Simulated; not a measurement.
Cm65+, 31 electrons, occupied as [Ar] 3d10 4s2 4p1.

Method: scalar-relativistic Kohn-Sham, exchange-only LDA, spin-polarised, spherical densities, point nucleus; open shells are filled with parallel spins first (spin-orbit coupling, left out, can overturn this in heavy ions); computed with a radial shooting solver on a logarithmic mesh with Libxc functionals.

Energy parts (eV):
total: -747360.47
kinetic: 916320.81
electron-nucleus: -1769192.67
Hartree: 114381.18
exchange: -8869.79

Orbitals (lengths in bohr, moments of r in powers of bohr):
| orbital | occ. | eigenvalue (eV) | <r^4> |
|---|---|---|---|
| 1s up | 1 | -133053.1 | 1.549e-07 |
| 1s down | 1 | -133051.3 | 1.549e-07 |
| 2s up | 1 | -28596.78 | 0.00002059 |
| 2s down | 1 | -28595.66 | 0.00002059 |
| 2p up | 3 | -24118.76 | 0.00001958 |
| 2p down | 3 | -24117.30 | 0.00001958 |
| 3s up | 1 | -10158.61 | 0.0006749 |
| 3s down | 1 | -10156.90 | 0.0006743 |
| 3p up | 3 | -8912.498 | 0.0008076 |
| 3p down | 3 | -8910.560 | 0.0008065 |
| 3d up | 5 | -7955.949 | 0.0005998 |
| 3d down | 5 | -7954.223 | 0.0005989 |
| 4s up | 1 | -5024.592 | 0.009103 |
| 4s down | 1 | -5015.973 | 0.009094 |
| 4p up | 1 | -4554.698 | 0.01124 |
| 4p down | 0 | -4545.829 | 0.01123 |

The highest occupied level is 4p up at -4554.7 eV. The density falls to 0.001 e/bohr^3 at r = 0.69 bohr. Spin moment in Bohr magnetons: 1. Summed over all electrons, <r^2> = 0.6458 bohr^2, which gives a Langevin (diamagnetic) susceptibility term of -0.511 x 10^-6 cm^3/mol.

Cost: the calculation behind this needed 0.23 s of wall time on one thread (processor not recorded).
